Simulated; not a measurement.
All-electron atom: Co3+ in [Ne] 3s1.5 3p6 3d6 4p0.5 (fractional occupations, a model configuration).

Calculated with a radial shooting solver on a logarithmic mesh with Libxc functionals: non-relativistic Kohn-Sham, PBEsol, spin-unpolarised, spherical densities, point nucleus.

Energy parts (hartree):
total: -1376.79958
kinetic: 1375.70010
electron-nucleus: -3244.56124
Hartree: 548.26604
exchange-correlation: -56.20449

Orbitals (lengths in bohr, moments of r in powers of bohr):
[
 {"orbital": "1s", "occ.": "2", "eigenvalue (hartree)": "-277.6563", "<1/r>": "26.50", "<r^2>": "0.004347"},
 {"orbital": "2s", "occ.": "2", "eigenvalue (hartree)": "-34.10285", "<1/r>": "5.703", "<r^2>": "0.07903"},
 {"orbital": "2p", "occ.": "6", "eigenvalue (hartree)": "-29.84381", "<1/r>": "5.661", "<r^2>": "0.06282"},
 {"orbital": "3s", "occ.": "1.5", "eigenvalue (hartree)": "-5.26609", "<1/r>": "1.826", "<r^2>": "0.6890"},
 {"orbital": "3p", "occ.": "6", "eigenvalue (hartree)": "-3.98102", "<1/r>": "1.710", "<r^2>": "0.7551"},
 {"orbital": "3d", "occ.": "6", "eigenvalue (hartree)": "-1.85003", "<1/r>": "1.422", "<r^2>": "1.028"},
 {"orbital": "4p", "occ.": "0.5", "eigenvalue (hartree)": "-0.96036", "<1/r>": "0.5308", "<r^2>": "6.919"}
]

The highest occupied level is 4p at -26.133 eV. The electron density at the nucleus is 1.331e+04 e/bohr^3. Virial ratio -V/T = 2.00080. Summed over all electrons, <r^2> = 15.73 bohr^2, which gives a Langevin (diamagnetic) susceptibility term of -12.5 x 10^-6 cm^3/mol. The density falls to 0.001 e/bohr^3 at r = 3.27 bohr.

Run time: the run behind this took 0.08 s of wall time on one thread (processor not recorded).
